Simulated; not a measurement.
Bonds to the group Y in drum (HSn)5(YSn)O6(HCO2)6. Isolated molecules, 0 K electronic values unless said otherwise. Each species was relaxed from one start; no search for lower structures was made at this level. In the def2 sets, heavy atoms carry core potentials. All members: neutral, multiplicity 1. Level: PBE0-D3(BJ)/def2-SVP // PBE-D3(BJ)/def2-SVP, beside PBE-D3(BJ)/def2-SVP at the same geometries.  Orbital energies are measured against the vacuum level.

```csv
species,"HOMO, PBE (eV)","HOMO, PBE0-D3(BJ) (eV)"
drum (HSn)5(methylSn)O6(HCO2)6,-6.66,withheld
drum (HSn)5(n-butylSn)O6(HCO2)6,-6.50,-7.80
drum (HSn)5(isopropylSn)O6(HCO2)6,-6.34,-7.58
drum (HSn)5(tert-butylSn)O6(HCO2)6,-6.23,-7.43
drum (HSn)5(allylSn)O6(HCO2)6,-6.01,-7.09
drum (HSn)5(benzylSn)O6(HCO2)6,-5.68,-6.64
```

**Question.** Fit y = a + b·x, y being the HOMO at the first level, to the 5 complete rows by least squares, with x = the PBE value in eV. Give a, b and the rms residual, and predict the withheld value.

**Answer.** Means of the 5 rows: x̄ = -6.152, ȳ = -7.308 eV. Σ(x − x̄)² = 0.40548 and Σ(x − x̄)(y − ȳ) = 0.57812, so b = 1.426 and a = ȳ − b·x̄ = 1.465 eV. The rms residual is 0.009 eV. At x = -6.66 the line gives -8.03 eV, outside the range of the fitted rows. The run for drum (HSn)5(methylSn)O6(HCO2)6 gave -8.08 eV, so the line is off by 0.05 eV, more than twice the rms residual.

Codes: unnamed code.
